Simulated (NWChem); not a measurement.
AlH$_{4}$SO$_{2}$F; SMILES of its parts S.[OH][Al]([F])[OH]

```xyz
9

Al     0.1067    -0.5897     0.1291
F     -1.0743    -0.7006    -1.0581
O     -0.4071    -0.4881     1.7659
H     -0.2953    -1.2084     2.3881
O      1.6432    -1.2544    -0.1968
H      1.9175    -1.5311    -1.0718
S      0.2086     1.9330     0.0530
H     -1.0060     1.9817    -0.5398
H     -0.3118     1.8141     1.2996
```
Atoms are numbered in this order, from 1.

Structure relaxed at the PBE0/def2-SVP level.

Q: Give the principal values of the shielding tensors (ppm) of Al1, F2, O3, O5, S7 from KT2/pcSseg-1, GIAO (NWChem), with their diamagnetic and paramagnetic parts as GIAO splits them.

A: 
```csv
atom,σ11,σ22,σ33,isotropic,diamagnetic,paramagnetic
Al1,424.5,498.7,542.4,488.5,798.3,-309.7
F2,263.1,294.4,414.4,323.9,472.5,-148.5
O3,262.1,300.2,346.4,302.9,389.2,-86.3
O5,283.5,300.8,339.9,308.1,388.8,-80.7
S7,588.5,666.8,801.7,685.6,1058.7,-373.1
```
